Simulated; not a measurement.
U II, configuration [Hg] 5f4 6p5 7s2 (not the ground configuration).

All-electron calculation, scalar-relativistic Kohn-Sham, PBEsol, spin-polarised, spherical densities, point nucleus; open shells are filled with parallel spins first (spin-orbit coupling, left out, can overturn this in heavy ions). Program: a radial shooting solver on a logarithmic mesh with Libxc functionals.

Energy parts (eV):
total: -761140.79
kinetic: 896309.83
electron-nucleus: -1927588.71
Hartree: 282793.27
exchange-correlation: -12655.19

Orbitals (lengths in bohr, moments of r in powers of bohr; <r^-3> diverges for s and p1/2; r(max) is where P^2 peaks; r(90%) holds 90 % of the orbital's charge):
| orbital | occ. | eigenvalue (eV) | <r^-3> | r(90%) | r(max) | <1/r> |
|---|---|---|---|---|---|---|
| 1s up | 1 | -116079.4 | - | 0.0253 | 0.008114 | 123.0 |
| 1s down | 1 | -116079.4 | - | 0.0253 | 0.008114 | 123.0 |
| 2s up | 1 | -21708.58 | - | 0.0895 | 0.04827 | 28.97 |
| 2s down | 1 | -21708.55 | - | 0.0895 | 0.04827 | 28.97 |
| 2p up | 3 | -18025.52 | 47520 | 0.0874 | 0.04128 | 24.15 |
| 2p down | 3 | -18025.48 | 47520 | 0.0874 | 0.04128 | 24.15 |
| 3s up | 1 | -5484.740 | - | 0.217 | 0.1367 | 10.67 |
| 3s down | 1 | -5484.393 | - | 0.217 | 0.1367 | 10.67 |
| 3p up | 3 | -4462.974 | 11530 | 0.228 | 0.1395 | 9.317 |
| 3p down | 3 | -4462.612 | 11530 | 0.228 | 0.1395 | 9.318 |
| 3d up | 5 | -3579.422 | 1280 | 0.214 | 0.1140 | 8.646 |
| 3d down | 5 | -3579.135 | 1280 | 0.214 | 0.1140 | 8.646 |
| 4s up | 1 | -1401.275 | - | 0.458 | 0.3043 | 4.656 |
| 4s down | 1 | -1401.011 | - | 0.458 | 0.3043 | 4.656 |
| 4p up | 3 | -1067.682 | 3030 | 0.498 | 0.3255 | 4.092 |
| 4p down | 3 | -1067.447 | 3029 | 0.498 | 0.3255 | 4.091 |
| 4d up | 5 | -732.9870 | 306.6 | 0.530 | 0.3286 | 3.696 |
| 4d down | 5 | -732.7313 | 306.6 | 0.530 | 0.3286 | 3.696 |
| 4f up | 7 | -378.1341 | 68.43 | 0.550 | 0.2854 | 3.352 |
| 4f down | 7 | -377.7650 | 68.44 | 0.550 | 0.2854 | 3.353 |
| 5s up | 1 | -316.0445 | - | 0.942 | 0.6330 | 2.096 |
| 5s down | 1 | -314.8495 | - | 0.940 | 0.6325 | 2.100 |
| 5p up | 3 | -213.1952 | 713.1 | 1.07 | 0.7042 | 1.804 |
| 5p down | 3 | -211.6216 | 718.0 | 1.07 | 0.7033 | 1.810 |
| 5d up | 5 | -105.4571 | 58.23 | 1.29 | 0.7984 | 1.490 |
| 5d down | 5 | -103.3922 | 58.92 | 1.29 | 0.7962 | 1.498 |
| 5f up | 4 | -10.8320 | 5.280 | 2.41 | 1.077 | 0.9044 |
| 5f down | 0 | -8.3093 | 5.168 | 2.57 | 1.069 | 0.8882 |
| 6s up | 1 | -55.8201 | - | 2.09 | 1.353 | 0.8931 |
| 6s down | 1 | -52.9277 | - | 2.10 | 1.352 | 0.8901 |
| 6p up | 3 | -31.1986 | 115.8 | 2.60 | 1.615 | 0.7132 |
| 6p down | 2 | -28.6701 | 111.3 | 2.66 | 1.623 | 0.7019 |
| 6d up | 0 | -9.2197 | 4.851 | 4.27 | 2.298 | 0.4506 |
| 6d down | 0 | -7.9934 | 3.927 | 4.63 | 2.416 | 0.4181 |
| 7s up | 1 | -10.1998 | - | 5.20 | 3.264 | 0.3456 |
| 7s down | 1 | -9.6631 | - | 5.37 | 3.373 | 0.3322 |
| 7p up | 0 | -5.8381 | 14.21 | 6.88 | 4.255 | 0.2602 |
| 7p down | 0 | -5.6088 | 13.28 | 7.09 | 4.377 | 0.2525 |

The highest occupied level is 7s down at -9.663 eV. The density falls to 0.001 e/bohr^3 at r = 4.99 bohr.

Run time: the run behind this took 0.42 s of wall time on one thread (processor not recorded).
